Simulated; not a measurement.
Reactions of `[CH3][Zn][CH2]C=O`.

Computed with an electronic-structure code on PBE0-D4/def2-TZVP structures; ΔE is electronic, products minus reactants. CCSD(T)/CBS adds triple-zeta CCSD(T) − MP2 to the extrapolated MP2 energy (def2 sets, frozen cores). This one scheme is used for every species, atoms too. DFT in def2-TZVPP. Open shells (•) are unrestricted, without spin–orbit coupling. Spin–orbit coupling would lower the free atoms: a little for C, O. Elements past krypton have def2 core potentials. Bonds to Se, Te, Zn are less sure, by a few kJ/mol each and by 10 to 20 or more in all where they break to atoms, as the def2 sets lack core-valence functions. Scalar relativity is left out up to krypton. Each species was taken in one conformer, which may not be the lowest.

| reaction | MP2/CBS(def2) (kcal/mol) | r2SCAN-D4 (kcal/mol) | ωB97M-V (kcal/mol) | B2PLYP (kcal/mol) |
| --- | --- | --- | --- | --- |
| `[CH3][Zn][CH2]C=O` + H₂O → `[CH3][Zn][CH2]O` + `C=O` | 36.6 | 34.6 | 32.8 | 32.8 |
| `[CH3][Zn][CH2]C=O` + H₂S → `O=CCS` + `[CH3][ZnH]` | 16.5 | 15.1 | 14.1 | 15.5 |
| `[CH3][Zn][CH2]C=O` + H–F → `[CH3][Zn][F]` + acetaldehyde | -18.8 | -20.6 | -20.7 | -21.7 |
| `[CH3][Zn][CH2]C=O` + PH₃ → `[CH3][Zn][PH2]` + acetaldehyde | -11.4 | -11.4 | -11.7 | -11.2 |
| `[CH3][Zn][CH2]C=O` + H₂O → `O=CCO` + `[CH3][ZnH]` | 25.8 | 20.4 | 19.3 | 20.7 |
| `[CH3][Zn][CH2]C=O` → 3 C• + 6 H• + O• + Zn (atom) | 992.2 | 980.1 | 974.4 | 962.7 |
| `[CH3][Zn][CH2]C=O` + `OC(O)[SeH]` → `COC(O)[SeH]` + `O=C[CH2][ZnH]` | 20.1 | 18.0 | 16.3 | 17.2 |
| `[CH3][Zn][CH2]C=O` + H₂ → `O=C[CH2][ZnH]` + CH₄ | -6.0 | -8.8 | -9.5 | -9.7 |
| `[CH3][Zn][CH2]C=O` + H₂Te → `[CH3][Zn][TeH]` + acetaldehyde | -31.0 | -28.1 | -29.0 | -29.1 |
| `[CH3][Zn][CH2]C=O` + NH₃ → `[NH2][Zn][CH2]C=O` + CH₄ | -8.9 | -8.5 | -7.9 | -9.0 |

(1) Give the CCSD(T)/CBS values in the same order. (Best estimate.)

Largest T1 diagnostic: 0.017, for Zn (atom).

## Answers

(1) Computed: 34.1, 15.5, -20.2, -12.0, 22.7, 970.4, 17.9, -8.0, -30.5, -8.6 kcal/mol.

Wall times of runs on species here (2 to 11 atoms): PBE0-D4/def2-TZVPP single point (22 runs), 0.05 to 4.5 s each on 2 to 4 threads, plus one NVIDIA H100 GPU for one of the runs; PBE0-D4/def2-TZVP vibrational analysis (18 runs), 0.15 s to 2.9 min each on 2 to 4 threads. They ran on various AMD EPYC, Arm Neoverse and Intel Xeon processors (where recorded). Some hosts and some GPUs were shared, so the times are rough. The program was a development build.
